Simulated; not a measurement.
Reactions of C2H6BNOS, SMILES `C=C(N)SBO`.

Computed with an electronic-structure code on PBE0-D4/def2-TZVP structures; ΔE is electronic, products minus reactants. CCSD(T)/CBS adds triple-zeta CCSD(T) − MP2 to the extrapolated MP2 energy (def2 sets, frozen cores). This one scheme is used for every species, atoms too. No spin–orbit coupling; open shells (•) take unrestricted orbitals. Spin–orbit coupling would lower the free atoms: a little for B, C, O, S. Elements past krypton have def2 core potentials. Bonds to Sn, Te are less sure, by a few kJ/mol each and by 10 to 20 or more in all where they break to atoms, as the def2 sets lack core-valence functions. One conformer a species, not always the lowest.

Problem. Order these by ΔE at CCSD(T)/CBS, lowest first. (Estimate.)
A. `C=C(N)SBO` + H₂ → `C=CSBO` + NH₃
B. `C=C(N)SBO` + `[NH2][AlH2]` → `OB[NH][AlH2]` + `C=C(N)S`
C. `C=C(N)SBO` + HCl → `C=C(N)Cl` + `OBS`
D. `C=C(N)SBO` + H₂Te → `C=C(N)[TeH]` + `OBS`
E. `C=C(N)SBO` + `[OH][SnH3]` → `OB[O][SnH3]` + `C=C(N)S`
F. `C=C(N)SBO` + `N=C[SiH3]` → `N=C([SiH3])BO` + `C=C(N)S`
G. `C=C(N)SBO` → B• + 2 C• + 6 H• + N• + O• + S•
H. `C=C(N)SBO` + H₂S → `OBS` + `C=C(N)S`

Solution. E (-60.3 kJ/mol), A (-41.0 kJ/mol), B (-8.4 kJ/mol), D (+9.9 kJ/mol), H (+22.2 kJ/mol), C (+35.2 kJ/mol), F (+82.7 kJ/mol), G (+4765.1 kJ/mol).

Largest T1 diagnostic: 0.014, for `OB[O][SnH3]`.

Wall times of runs on species here (2 to 12 atoms): PBE0-D4/def2-TZVP relaxation (17 runs), 0.15 to 43 s each; PBE0-D4/def2-TZVP vibrational analysis (13 runs), 0.15 s to 3 min each. They ran on 2 to 4 threads of various AMD EPYC and Arm Neoverse processors (where recorded). Some hosts were shared, so the times are rough. The program was a development build.
